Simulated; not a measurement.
Results at the PBE0-D4/def2-TZVP geometry: HOMO energy (PBE/def2-TZVPP) -5.35 eV; HOMO energy (PBE0/def2-TZVPP) -6.32 eV; size of the dipole moment (ωB97M-V/def2-TZVPP) 1.10 D.

Each molecule was computed in one conformer, which needn't be the lowest.

Problem. Which molecule gave them?
A. `F[Si]1([SiH3])CS1`
B. `F[CH]1[SiH2][Al]1[SH]`
C. `C#COC=N`
D. `O/C=C1\[SiH2][SiH]1F`

Solution. D. The others give `C#COC=N`: -6.56, -7.81, 0.84; `F[Si]1([SiH3])CS1`: -6.04, -7.22, 1.97; `F[CH]1[SiH2][Al]1[SH]`: -5.62, -6.69, 1.53.

Wall-clock times of runs on species here: PBE0-D4/def2-TZVP vibrational analysis (2 runs), 1.8 to 4.1 min each. They ran on 2 to 4 threads of Arm Neoverse V1 (where recorded). Some shared hosts; development build.
